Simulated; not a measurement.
Values are calculated unless marked as measured or tabulated.
Pa69+, 22 electrons, occupied as [Ar] 3d4.

Code: a radial shooting solver on a logarithmic mesh with Libxc functionals. Model: non-relativistic Kohn-Sham, PBE, spin-polarised, spherical densities, point nucleus; open shells are filled with parallel spins first (spin-orbit coupling, left out, can overturn this in heavy ions); relativity is left out, which matters for an element this heavy.

Energy parts (hartree):
part                       energy
total                 -19912.8870
kinetic                19911.7473
electron-nucleus      -41892.3709
Hartree                 2299.9300
exchange-correlation    -232.1935

Orbitals (lengths in bohr, moments of r in powers of bohr):
orbital	occ.	eigenvalue (hartree)	<1/r>
1s up	1	-3799.739	90.45
1s down	1	-3799.724	90.45
2s up	1	-810.2715	21.58
2s down	1	-809.1185	21.60
2p up	3	-791.2430	21.59
2p down	3	-790.4193	21.61
3s up	1	-321.4353	8.966
3s down	1	-320.5160	8.943
3p up	3	-313.4159	8.925
3p down	3	-312.3798	8.900
3d up	4	-300.0009	8.830
3d down	0	-298.5801	8.815

The highest occupied level is 3d up at -8163.4 eV. Spin moment in Bohr magnetons: 4. Summed over all electrons, <r^2> = 0.3466 bohr^2, which gives a Langevin (diamagnetic) susceptibility term of -0.275 x 10^-6 cm^3/mol.

Time and hardware: the run behind this took 0.11 s of wall time on one thread (processor not recorded).
